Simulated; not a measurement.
The numbers below are computed, except where a source is named.
All-electron atom: Sg IV in [Rn] 5f14 6d3. Code: a radial shooting solver on a logarithmic mesh with Libxc functionals. Model: scalar-relativistic Kohn-Sham, BLYP, spin-polarised, spherical densities, finite nucleus; open shells are filled with parallel spins first (spin-orbit coupling, left out, can overturn this in heavy ions); Fermi nuclear charge, rms radius 5.97 fm (estimated from 0.836 A^(1/3) + 0.57 fm).

Normalised radial functions P(r) = r R(r), r in bohr:

```
   r/bohr * 6s up, o 6d down (the largest magnitude, 1.15, reaches the edge; | marks zero, & curves that meet)
0.0006416                             o *
0.0008696                             o  *
 0.001179                             o  *
 0.001584                             o  *
 0.002147                             o   *
  0.00291                             o   *
 0.003944                             o   *
 0.005345                             o   *
 0.007245                             o  *
 0.009818                             o*
  0.01331                            *o
  0.01789                         *   |o
  0.02425                       *     |o
  0.03286                        *    | o
  0.04453                           * |  o
  0.06036                             |   &
   0.0818                             |   o   *
   0.1109                             | o  *
   0.1502                       *   o |
    0.202                  *    o     |
   0.2738                         o  *|
    0.371                             |  o          *
   0.5028                             |        o *
   0.6815                  *          |    o
   0.9236  *                    o     |
    1.252      *       o              |
    1.696          o       *          |
    2.281              o           *  |
    3.091                    o        *
    4.189                          o  *
    5.677                            o*
```

6s up: eigenvalue -118.55 eV, 5 radial nodes at r = 0.0116, 0.0497, 0.129, 0.280, 0.590 bohr, <r> = 1.08 bohr, 90 % of the charge inside 1.53 bohr. 6d down (empty): eigenvalue -28.065 eV, 3 radial nodes at r = 0.128, 0.329, 0.798 bohr, <r> = 2.00 bohr, 90 % of the charge inside 2.99 bohr.

Timing: the calculation behind this needed 0.53 s on one thread (processor not recorded).
